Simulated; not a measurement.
A set of 12 reactions (ligand exchange), with CCSD(T)/CBS values in kJ/mol:

| reaction | ΔE |
| --- | --- |
| `BBCl` + HCl → `ClBCl` + BH₃ | -94.9 |
| `CO[Si](C)(N)Cl` + H₂S → `C[Si](N)(S)Cl` + CH₃OH | 49.1 |
| `[OH][K]` + NH₃ → `[NH2][K]` + H₂O | 86.6 |
| `CBCO` + H–F → `OCBF` + CH₄ | -142.6 |
| `[NH2][Zn][AlH][F]` + HCl → `[NH2][Zn][AlH][Cl]` + H–F | 16.5 |
| `C=[CH][Sn]([F])([F])[F]` + NH₃ → `[NH2][Sn]([F])([F])[F]` + `C=C` | -0.4 |
| `[CH3][Ga]([CH3])[F]` + `C[C](=N)[GeH3]` → `C/[C]([GeH3])=[N]\[Ga]([CH3])[CH3]` + H–F | 71.1 |
| `O[SiH](O)/C=C\[SiH2]F` + `[SiH3]P` → `F[SiH2]P[SiH3]` + `C=C[SiH](O)O` | -21.7 |
| `[CH3][AlH][CH2][SiH2]F` + `CO[SiH](O)F` → `CO[SiH](F)O[SiH2]F` + `[CH3][AlH][CH3]` | -104.2 |
| `C[Si](C)(O)O` + NH₃ → `C[Si](C)(N)O` + H₂O | 44.5 |
| `N=[C](O)[AlH][F]` + `C=C(O)[SiH3]` → `C=C([SiH3])[O][AlH][F]` + `N=CO` | -153.5 |
| `C[Si](C)(O)O` + PH₃ → `C[Si](C)(O)P` + H₂O | 91.2 |

Isolated molecules relaxed with PBE0-D4/def2-TZVP; ΔE leaves out vibrations. CCSD(T)/CBS is the MP2 limit (def2-TZVPP, def2-QZVPP) plus CCSD(T) − MP2 in def2-TZVPP, frozen cores. This one scheme is used for every species. Double bonds are as drawn, so ΔE can hold a change between cis and trans. Functionals use def2-TZVPP. B3LYP here is the variant with VWN-RPA as its local correlation; programs differ in this. def2 core potentials past Kr. For Ga, Ge, K, Sn outer-core shells are correlated without core-valence functions, which leaves a few kJ/mol of doubt a bond. Scalar relativity is left out up to krypton. Each species was taken in one conformer, which may not be the lowest.

(1) Give the mean, mean absolute and largest difference (level minus CCSD(T)/CBS, kJ/mol) for: PBE-D4, r2SCAN-D4, PBE0-D4, B2PLYP, r2SCAN, PBE0, B3LYP, MP2/def2-TZVPP, SCS-MP2/def2-TZVPP, CCSD/def2-TZVPP, SCS-MP2/def2-QZVPP, HF/CBS(def2), MP2/CBS(def2), CCSD/CBS(def2). (Best estimate.)

The largest T1 diagnostic in the set is 0.016, for `[NH2][Zn][AlH][F]` (customary mark 0.02).

CCSD(T)/CBS is a level of theory with its own doubt, and the functionals carry their triple-zeta basis error, so these figures describe this set and don't rank the functionals.

Results:

(1) The program gave:
```json
{"level": "PBE-D4", "mean": "0.6", "mean absolute": "5.8", "largest": "13.6"}
{"level": "r2SCAN-D4", "mean": "1.3", "mean absolute": "3.1", "largest": "9.6"}
{"level": "PBE0-D4", "mean": "-0.2", "mean absolute": "4.2", "largest": "-9.1"}
{"level": "B2PLYP", "mean": "1.5", "mean absolute": "5.4", "largest": "-11.7"}
{"level": "r2SCAN", "mean": "1.6", "mean absolute": "3.9", "largest": "12.8"}
{"level": "PBE0", "mean": "1.0", "mean absolute": "4.8", "largest": "11.1"}
{"level": "B3LYP", "mean": "3.0", "mean absolute": "6.4", "largest": "18.2"}
{"level": "MP2/def2-TZVPP", "mean": "-1.5", "mean absolute": "2.7", "largest": "-11.6"}
{"level": "SCS-MP2/def2-TZVPP", "mean": "-0.1", "mean absolute": "4.7", "largest": "-9.4"}
{"level": "CCSD/def2-TZVPP", "mean": "1.3", "mean absolute": "4.1", "largest": "9.4"}
{"level": "SCS-MP2/def2-QZVPP", "mean": "-0.4", "mean absolute": "3.8", "largest": "-8.1"}
{"level": "HF/CBS(def2)", "mean": "1.4", "mean absolute": "14.4", "largest": "31.3"}
{"level": "MP2/CBS(def2)", "mean": "-2.1", "mean absolute": "3.3", "largest": "-9.8"}
{"level": "CCSD/CBS(def2)", "mean": "0.7", "mean absolute": "2.1", "largest": "4.7"}
```

Wall-clock times of runs on species here (2 to 19 atoms): PBE-D4/def2-TZVPP single point (40 runs), 0.2 to 6.5 s each on 2 to 4 threads, plus one NVIDIA H100 GPU for 5 of the runs; PBE0-D4/def2-TZVPP single point (40 runs), 0.15 to 6 s each on 2 to 4 threads, plus one NVIDIA H100 GPU for 5 of the runs; CCSD(T)/def2-QZVPP single point (16 runs), 0.75 s to 9.2 min each on 2 threads, plus one NVIDIA H100 GPU for 4 of the runs; CCSD(T)/def2-TZVPP single point (38 runs), 0.25 s to 14 min each on 2 to 4 threads, plus one NVIDIA H100 GPU for 6 of the runs; PBE0-D4/def2-TZVP relaxation (40 runs), 0.6 s to 2.1 min each on 2 to 4 threads, plus one NVIDIA H100 GPU for 5 of the runs; PBE0-D4/def2-TZVP vibrational analysis (30 runs), 0.8 s to 3.8 min each on 2 to 4 threads. They ran on various AMD EPYC and Arm Neoverse processors (where recorded). Some hosts and some GPUs were shared, so the times are rough. The program was a development build.
